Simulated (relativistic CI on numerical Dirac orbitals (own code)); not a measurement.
# Level scheme of Fr75+

Computed by Dirac-Coulomb-Breit CI, KLI orbitals optimised for each configuration, model QED, unscaled Slater integrals (own radial code, finite nucleus).

Configuration list (outside the closed core [Ne]): 3s2, 3s 3p, 3p2, 3s 3d, 3d2, 3p 3d, 3p 4s, 3d 4s, 3s 4s, 3s 4p, 3s 4d, 3s 4f, 3s 5s, 3s 5p, 3s 5d, 4s2. Levels of other configurations are missing.

```csv
No.,Configuration,Term,J,E (Ry),%,Landé g,Lifetime (s)
1,3s2,1S,0,0.000,99,,
2,3s 3p,3P°,0,13.452,100,,
3,3s 3p,3P°,1,14.948,70,1.323,3.41e-11
4,3p2,3P,0,31.965,68,,5.32e-12
5,3s 3p,3P°,2,72.789,100,1.479,4.11e-10
6,3s 3p,1P°,1,76.180,70,1.131,8.50e-14
7,3p2,1D,2,89.563,51,1.121,5.95e-13
8,3p2,3P,1,89.960,100,1.481,1.17e-13
9,3s 3d,3D,1,92.067,100,0.482,1.45e-13
10,3s 3d,3D,2,93.630,58,1.117,7.52e-14
11,3s 3d,3D,3,104.952,100,1.314,1.79e-12
12,3p 3d,3F°,2,106.481,75,0.742,1.36e-11
13,3s 3d,1D,2,106.489,67,1.041,9.82e-13
14,3p 3d,3D°,1,109.796,52,0.809,1.11e-13
15,3p 3d,3P°,2,121.180,48,1.269,1.59e-12
16,3p 3d,3F°,3,121.517,49,1.094,2.09e-12
17,3p2,3P,2,149.893,65,1.307,5.87e-14
18,3p2,1S,0,151.686,68,,5.93e-14
19,3p 3d,3D°,2,167.115,52,1.033,6.67e-14
20,3p 3d,3F°,3,168.010,50,1.063,7.10e-14
21,3p 3d,3P°,0,168.032,100,,6.47e-14
22,3p 3d,3P°,1,168.059,57,1.076,6.54e-14
23,3p 3d,3F°,4,178.948,100,1.231,1.26e-13
24,3p 3d,3P°,2,179.994,45,1.211,1.11e-13
25,3p 3d,3D°,3,181.616,65,1.200,1.11e-13
26,3p 3d,1P°,1,182.803,63,1.059,1.02e-13
27,3d2,3F,2,185.424,71,0.763,7.67e-14
28,3d2,3P,0,187.920,66,,7.10e-14
29,3d2,3F,3,197.918,100,1.064,1.44e-13
30,3d2,3P,2,198.993,50,1.155,1.35e-13
31,3d2,1G,4,199.247,75,1.044,1.55e-13
32,3d2,3P,1,199.531,100,1.483,1.31e-13
33,3d2,3F,4,211.208,75,1.169,1.00e-12
34,3d2,1D,2,212.187,47,1.191,8.44e-13
35,3d2,1S,0,214.723,66,,6.26e-13
36,3s 4s,3S,1,352.002,100,1.981,6.47e-15
37,3s 4s,1S,0,353.450,100,,6.69e-15
38,3s 4p,3P°,0,358.980,100,,2.43e-14
39,3s 4p,3P°,1,359.107,67,1.315,7.58e-15
40,3p 4s,3P°,0,367.910,100,,8.75e-15
41,3p 4s,3P°,1,367.954,66,1.314,7.42e-15
42,3s 4p,3P°,2,383.119,100,1.486,4.05e-14
43,3s 4p,1P°,1,383.555,67,1.158,9.18e-15
44,3s 4d,3D,1,390.100,100,0.492,4.47e-15
45,3s 4d,3D,2,390.181,62,1.089,4.49e-15
```

Energies count from the lowest computed level; ° marks odd parity; lifetimes are radiative, by E1, M1, E2, M2 decay to levels of this space only; some are left blank where a channel outside the calculation adds to the decay or the decay crosses a small, uncertain gap.

The mean weight of the leading LS term, summed over parents, in these 45 levels is 75 %, and that of the leading jj configuration (from the same eigenvectors) 99 %, so jj coupling describes them better and the LS labels are nominal.

At this charge energies of transitions that change n are usually good to better than 1 %, and those within a shell (Δn = 0) to a few per cent.

LS names give the leading component of a level, which can be under half, so a name can repeat, a term be missing and a line seem to break the LS rules.

Time and hardware: the run behind this took 0.7 s (wall time) on one thread (processor not recorded).
